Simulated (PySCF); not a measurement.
Isomers of C6H12P2.

All values: PBE0/pcSseg-1 (PySCF) at GFN2-xTB geometries, gas phase, one conformer each.

(1) Rank by the highest IAO charge on any atom, highest value first.
A. `[CH3:1][P:2]([CH3:3])[P:4]1[CH:5]=[CH:6][CH2:7][CH2:8]1` with C1–P2–P4–C5 -74°, P2–P4–C5–C6 -86°, C5–C6–C7–C8 -18°, C6–C7–C8–P4 24°, P2–P4–C8–C7 77°
B. `[CH:1]#[C:2][CH2:3][P:4]([CH3:5])[P:6]([CH3:7])[CH3:8]` with C2–C3–P4–C5 -70°, C3–P4–P6–C7 -83°
C. `[CH3:1][C:2]1=[CH:3][P:4]1[CH2:5][P:6]([CH3:7])[CH3:8]` with C3–P4–C5–P6 31°, P4–C5–P6–C7 171°
D. `[CH3:1][P:2]([PH2:3])[C:4]1=[CH:5][CH2:6][CH2:7][CH2:8]1` with C1–P2–P3–H 175° and 83°, C1–P2–C4–C5 115°, C4–C5–C6–C7 -12°, C5–C6–C7–C8 18°, C6–C7–C8–C4 -18°, P2–C4–C8–C7 -165°
E. `[CH3:1][C:2]#[C:3][P:4]([CH2:5][CH3:6])[CH2:7][PH2:8]` with C3–P4–C5–C6 72°, C3–P4–C7–P8 -76°, P4–C7–P8–H -45° and 47°
F. `[CH:1]#[C:2][P:3]([PH2:4])[C:5]([CH3:6])([CH3:7])[CH3:8]` with C2–P3–P4–H -161° and -69°

(2) Rank by the lowest IAO charge on any atom, lowest value first.
A. `[CH2:1]=[P@:2]1([PH2:3])[CH2:4][CH:5]=[C:6]([CH3:7])[CH2:8]1` with C1–P2–P3–H -67° and 26°, C1–P2–C4–C5 -95°, P2–C4–C5–C6 -18°, C5–C6–C8–P2 18°, C1–P2–C8–C6 115°
B. `[CH3:1][C:2]1=[CH:3][P:4]1[CH2:5][P:6]([CH3:7])[CH3:8]` with C3–P4–C5–P6 31°, P4–C5–P6–C7 171°
C. `[CH2:1]=[CH:2]/[C:3]([CH3:4])=[P:5]/[P:6]([CH3:7])[CH3:8]` with C1–C2–C3–C4 -2°, C3–P5–P6–C7 90°
D. `[CH:1]#[C:2][P:3]([PH2:4])[C:5]([CH3:6])([CH3:7])[CH3:8]` with C2–P3–P4–H -161° and -69°
E. `[CH2:1]=[CH:2][P:3]([CH2:4][PH2:5])[C:6](=[CH2:7])[CH3:8]` with C1–C2–P3–C4 -141°, C2–P3–C4–P5 173°, P3–C4–P5–H 47° and -45°, C2–P3–C6–C7 122°

(3) Rank by HOMO energy, highest first.
A. `[CH:1]#[C:2][CH2:3][P:4]([CH3:5])[P:6]([CH3:7])[CH3:8]` with C2–C3–P4–C5 -70°, C3–P4–P6–C7 -83°
B. `[CH3:1][P:2]([CH3:3])[P:4]1[CH:5]=[CH:6][CH2:7][CH2:8]1` with C1–P2–P4–C5 -74°, P2–P4–C5–C6 -86°, C5–C6–C7–C8 -18°, C6–C7–C8–P4 24°, P2–P4–C8–C7 77°
C. `[CH:1]#[C:2][P:3]([PH2:4])[C:5]([CH3:6])([CH3:7])[CH3:8]` with C2–P3–P4–H -161° and -69°
D. `[CH2:1]=[P@:2]1([PH2:3])[CH2:4][CH:5]=[C:6]([CH3:7])[CH2:8]1` with C1–P2–P3–H -67° and 26°, C1–P2–C4–C5 -95°, P2–C4–C5–C6 -18°, C5–C6–C8–P2 18°, C1–P2–C8–C6 115°
E. `[CH3:1][C:2]#[C:3][P:4]([CH2:5][CH3:6])[CH2:7][PH2:8]` with C3–P4–C5–C6 72°, C3–P4–C7–P8 -76°, P4–C7–P8–H -45° and 47°

## Answers

(1) E (+0.548 e), C (+0.507 e), F (+0.367 e), D (+0.344 e), B (+0.324 e), A (+0.308 e).

(2) A (-0.895 e), B (-0.651 e), E (-0.622 e), C (-0.605 e), D (-0.418 e).

(3) D (-5.32 eV), B (-5.92 eV), A (-6.23 eV), C (-6.45 eV), E (-6.61 eV).

All values together:

```csv
SMILES,μ (D),HOMO (eV),LUMO (eV),lowest IAO charge (e),highest IAO charge (e),lowest Hirshfeld charge (e),highest Hirshfeld charge (e)
CC#CP(CC)CP,2.11,-6.61,0.05,-0.613 (C),+0.548 (P),-0.157 (C),+0.177 (P)
CC1=CP1CP(C)C,1.20,-6.20,-0.02,-0.651 (C),+0.507 (P),-0.181 (C),+0.148 (P)
CP(P)C1=CCCC1,0.92,-6.16,0.15,-0.606 (C),+0.344 (P),-0.168 (C),+0.098 (P)
C=CP(CP)C(=C)C,1.59,-6.59,-0.34,-0.622 (C),+0.512 (P),-0.159 (C),+0.155 (P)
C#CP(P)C(C)(C)C,0.74,-6.45,-0.33,-0.418 (C),+0.367 (P),-0.130 (C),+0.137 (P)
C=C/C(C)=P/P(C)C,1.14,-6.21,-2.09,-0.605 (C),+0.316 (P),-0.170 (C),+0.108 (P)
C=[P@]1(P)CC=C(C)C1,2.25,-5.32,-0.02,-0.895 (C),+0.968 (P),-0.324 (C),+0.312 (P)
PCPC1=CCCC1,1.76,-6.50,-0.10,-0.614 (C),+0.360 (P),-0.159 (C),+0.108 (P)
C#CCP(C)P(C)C,0.94,-6.23,0.12,-0.609 (C),+0.324 (P),-0.169 (C),+0.115 (P)
CP(C)P1C=CCC1,0.54,-5.92,-0.35,-0.609 (C),+0.308 (P),-0.173 (C),+0.101 (P)
```

Conformers: `[CH3:1][C:2]#[C:3][P:4]([CH2:5][CH3:6])[CH2:7][PH2:8]` with C3–P4–C5–C6 72°, C3–P4–C7–P8 -76°, P4–C7–P8–H -45° and 47°; `[CH3:1][C:2]1=[CH:3][P:4]1[CH2:5][P:6]([CH3:7])[CH3:8]` with C3–P4–C5–P6 31°, P4–C5–P6–C7 171°; `[CH3:1][P:2]([PH2:3])[C:4]1=[CH:5][CH2:6][CH2:7][CH2:8]1` with C1–P2–P3–H 175° and 83°, C1–P2–C4–C5 115°, C4–C5–C6–C7 -12°, C5–C6–C7–C8 18°, C6–C7–C8–C4 -18°, P2–C4–C8–C7 -165°; `[CH2:1]=[CH:2][P:3]([CH2:4][PH2:5])[C:6](=[CH2:7])[CH3:8]` with C1–C2–P3–C4 -141°, C2–P3–C4–P5 173°, P3–C4–P5–H 47° and -45°, C2–P3–C6–C7 122°; `[CH:1]#[C:2][P:3]([PH2:4])[C:5]([CH3:6])([CH3:7])[CH3:8]` with C2–P3–P4–H -161° and -69°; `[CH2:1]=[CH:2]/[C:3]([CH3:4])=[P:5]/[P:6]([CH3:7])[CH3:8]` with C1–C2–C3–C4 -2°, C3–P5–P6–C7 90°; `[CH2:1]=[P@:2]1([PH2:3])[CH2:4][CH:5]=[C:6]([CH3:7])[CH2:8]1` with C1–P2–P3–H -67° and 26°, C1–P2–C4–C5 -95°, P2–C4–C5–C6 -18°, C5–C6–C8–P2 18°, C1–P2–C8–C6 115°; `[PH2:1][CH2:2][PH:3][C:4]1=[CH:5][CH2:6][CH2:7][CH2:8]1` with H–P1–C2–P3 -44° and 48°, P1–C2–P3–C4 -168°, C2–P3–C4–C5 114°, C4–C5–C6–C7 13°, C5–C6–C7–C8 -21°, C6–C7–C8–C4 21°, P3–C4–C8–C7 172°; `[CH:1]#[C:2][CH2:3][P:4]([CH3:5])[P:6]([CH3:7])[CH3:8]` with C2–C3–P4–C5 -70°, C3–P4–P6–C7 -83°; `[CH3:1][P:2]([CH3:3])[P:4]1[CH:5]=[CH:6][CH2:7][CH2:8]1` with C1–P2–P4–C5 -74°, P2–P4–C5–C6 -86°, C5–C6–C7–C8 -18°, C6–C7–C8–P4 24°, P2–P4–C8–C7 77°.

Cost: 10 timed runs behind this (PBE0/pcSseg-1 NMR shielding; inputs of 20 atoms) needed 33 s to 2.7 min of wall time each (median 1.7 min), on one thread of Arm Neoverse V1 or Arm Neoverse V2 (where recorded). Some hosts were shared with other jobs, which can slow a run.
